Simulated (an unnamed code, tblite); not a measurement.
Cost and result up the ladder for GeH2Me(NMeEt) (C4H13GeN) (19 atoms). Total charge 0; singlet. Geometry: B3LYP-D4/def2-SVP.

```xyz
19

Ge   -1.1589   -0.8954   -0.3172
H    -2.3225   -0.1683    0.4209
H    -1.4635   -0.9024   -1.8317
C    -0.9817   -2.7101    0.4043
H    -0.8781   -2.6927    1.4996
H    -0.0988   -3.2029   -0.0292
H    -1.8768   -3.3002    0.1545
N     0.4728   -0.0335   -0.1502
C     1.1497   -0.0439    1.1303
C     0.7484    1.1250   -0.9856
C     0.1444    2.4532   -0.5113
H     2.2375    0.1055    0.9896
H     0.8068    0.7351    1.8453
H     1.0223   -1.0182    1.6287
H     1.8478    1.2389   -1.0688
H     0.3888    0.9112   -2.0075
H     0.4140    3.2741   -1.1964
H    -0.9560    2.3965   -0.4688
H     0.5038    2.7281    0.4935
```

The unnamed code on 4 threads of Arm Neoverse V2 on a shared host; xTB runs through tblite. Times are rough, summed over both states, and most runs start from the orbitals of an earlier one. PBE0-D4/def2-TZVP serves as the yardstick here, not as an exact answer. The other state is a doublet.

The xTB rows come from tblite.

Raw xTB energies of ions are shifted by several eV.

```tsv
level	functions	vertical IE (eV)	difference from PBE0-D4/def2-TZVP (eV)
PBE-D4/def2-TZVP	281	7.67	-0.09
GFN2-xTB	42	12.54	4.78
GFN1-xTB	55	13.26	5.50
BHLYP-D4/def2-TZVP	281	7.72	-0.04
PBE0-D4/def2-TZVP	281	7.76	0.00
```

**Question.** Estimate how long each takes.

**Answer.** PBE-D4/def2-TZVP 12 s; PBE0-D4/def2-TZVP 21 s; BHLYP-D4/def2-TZVP 23 s. On shared hardware such times vary by a factor of up to 3.

Wall times with 19 atoms in the input: PBE-D4/def2-TZVP single point in the unnamed code (2 runs), 3.6 to 8 s each on 4 threads; PBE0-D4/def2-TZVP single point in the unnamed code (2 runs), 6.5 to 15 s each on 4 threads; BHLYP-D4/def2-TZVP single point in the unnamed code (2 runs), 6.5 to 16 s each on 4 threads. They ran on Arm Neoverse V2. Each time covers all that its run computed. The machines were shared, so the times are rough. The unnamed code was a development build.
